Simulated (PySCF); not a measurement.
ClCs, triplet, at the geometry of the source list (a higher spin typed on purpose: for a closed-shell molecule this is an excited state) (all electrons, no relativity).

PySCF was given this input:
```python
from pyscf import gto, scf, dft

mol = gto.Mole()
mol.atom = '''
    Cs   -0.896400   -0.791600   -0.841800
    Cl    0.896400    0.791600    0.841800
'''
mol.basis = '3-21g'
mol.charge = 0
mol.spin = 2
mol.verbose = 4
mol.build()

mf = dft.UKS(mol)
mf.xc = 'pbe'
mf.kernel()
```

Question: What does this run give for the dipole moment, <S^2>, HOMO energy, Mulliken (on the basis functions themselves) charges in atom order, number of basis functions, nuclear repulsion energy?

Answer: 
```json
{
 "dipole_moment": "0.59 D",
 "<S^2>": "2.000",
 "HOMO energy": "-2.19 eV",
 "Mulliken (on the basis functions themselves) charges in atom order": "Cs1 0.04, Cl2 -0.04",
 "number_of_basis_functions": "48",
 "nuclear_repulsion_energy": "169.1604 Eh"
}
```

These values belong to the state on which the SCF converged, which isn't shown to be the lowest.
